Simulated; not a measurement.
Reactions of CH₈AlNOSi, SMILES `C[O][Al]([NH2])[SiH3]`.

Program: an electronic-structure code. Geometries: PBE0-D4/def2-TZVP. ΔE: electronic, gas phase. CCSD(T)/CBS is the MP2 limit (def2-TZVPP, def2-QZVPP) plus CCSD(T) − MP2 in def2-TZVPP, frozen cores. This one scheme is used for every species. Functionals use def2-TZVPP. For Br outer-core shells are correlated without core-valence functions, which leaves a few kJ/mol of doubt a bond. Scalar relativity is left out up to krypton. One conformer a species, not always the lowest.

```
                                                                                     reaction  PBE-D4 (kJ/mol)  r2SCAN-D4 (kJ/mol)  CCSD(T)/CBS(def2) (kJ/mol)
                 `C[O][Al]([NH2])[SiH3]` + `FC1C=C1` → `CC1(F)C=C1` + `[NH2][Al]([OH])[SiH3]`              -73                 -76                         -79
        `C[O][Al]([NH2])[SiH3]` + `[BH2][AlH][OH]` → `[BH2][AlH][O][SiH3]` + `C[O][AlH][NH2]`              -70                 -92                         -98
                         `C[O][Al]([NH2])[SiH3]` + `OCBF` → `C[O][AlH][NH2]` + `OC([SiH3])BF`               27                  21                          20
             `C[O][Al]([NH2])[SiH3]` + `N[SiH](N)O` → `CO[SiH](N)N` + `[NH2][Al]([OH])[SiH3]`               -3                  -3                          -4
                       `C[O][Al]([NH2])[SiH3]` + `O[Si]S` → `[SiH3]O[Si]S` + `C[O][AlH][NH2]`              -64                 -84                         -91
              `C[O][Al]([NH2])[SiH3]` + `C[SiH](O)Br` → `[NH2][AlH][SiH3]` + `CO[Si](C)(O)Br`               14                  14                          13
               `C[O][Al]([NH2])[SiH3]` + `[SiH3]OCS` → `[SiH3]OC([SiH3])S` + `C[O][AlH][NH2]`               23                  18                          14
`C[O][Al]([NH2])[SiH3]` + `C[O][Al]([OH])[OH]` → `C[O][Al]([OH])[O][SiH3]` + `C[O][AlH][NH2]`              -71                 -93                         -98
                       `C[O][Al]([NH2])[SiH3]` + `CB(O)S` → `CB(S)O[SiH3]` + `C[O][AlH][NH2]`              -50                 -68                         -76
   `C[O][Al]([NH2])[SiH3]` + `C[SiH](N)[SiH2]O` → `C[O][Al]([OH])[SiH3]` + `C[SiH](N)[SiH2]N`               -6                  -5                          -8
```

Largest T1 diagnostic: 0.015, for `O[Si]S`.

Wall times of runs on species here (5 to 15 atoms): PBE-D4/def2-TZVPP single point (25 runs), 0.85 to 14 s each on 2 to 4 threads, plus one NVIDIA H100 GPU for 4 of the runs; r2SCAN-D4/def2-TZVPP single point (25 runs), 1.4 to 14 s each on 2 to 4 threads, plus one NVIDIA H100 GPU for 4 of the runs; PBE0-D4/def2-TZVP relaxation (25 runs), 9 s to 2 min each on 2 to 4 threads, plus one NVIDIA H100 GPU for 4 of the runs; PBE0-D4/def2-TZVP vibrational analysis (17 runs), 45 s to 3.4 min each on 2 to 4 threads, plus one NVIDIA H100 GPU for one of the runs. They ran on various AMD EPYC, Arm Neoverse and Intel Xeon processors (where recorded). Some hosts and some GPUs were shared, and the program was a development build.
